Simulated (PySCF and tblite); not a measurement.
Values are calculated unless marked as measured or tabulated.
4 regioisomers of C₉H₈O₃S₂:

```tsv
isomer	SMILES
A	[CH3:1][O:2][C:3](=[O:4])[c:5]1[cH:6][s:7][c:8]2[cH:9][c:10]([O:11][CH3:12])[s:13][c:14]12
B	[CH3:1][O:2][C:3](=[O:4])[c:5]1[cH:6][s:7][c:8]2[c:9]([O:10][CH3:11])[cH:12][s:13][c:14]12
C	[CH3:1][O:2][C:3](=[O:4])[c:5]1[cH:6][c:7]2[s:8][c:9]([O:10][CH3:11])[cH:12][c:13]2[s:14]1
D	[CH3:1][O:2][C:3](=[O:4])[c:5]1[cH:6][c:7]2[s:8][cH:9][c:10]([O:11][CH3:12])[c:13]2[s:14]1
```

Each isomer is a Boltzmann average at 298.15 K over at most 4 conformers: GFN2-xTB geometries, energies CAM-B3LYP/6-31G* (D3(BJ) added where defined), GFN2-xTB thermal terms. Programs: PySCF with density fitting and tblite.

Task: Rank the isomers by free energy at 298.15 K.

Result: 
| isomer | ΔG (kcal/mol) | ΔE, lowest conformer | conformers | largest weight % | rms dipole (D) |
| --- | --- | --- | --- | --- | --- |
| B | 0.0 | 0.0 | 4 | 60 | 2.13 |
| D | 1.0 | 1.1 | 4 | 57 | 2.92 |
| A | 1.1 | 1.3 | 4 | 55 | 2.57 |
| C | 1.5 | 1.8 | 4 | 49 | 3.37 |

The minima are those of GFN2-xTB; planar forms about aryl–S or allylic bonds may be saddles in DFT.

The calculation behind this (22 atoms in its input) needed 37 min (wall time) on one thread of Arm Neoverse V1, with a peak memory of 1.5 GiB. The host was shared with other jobs.
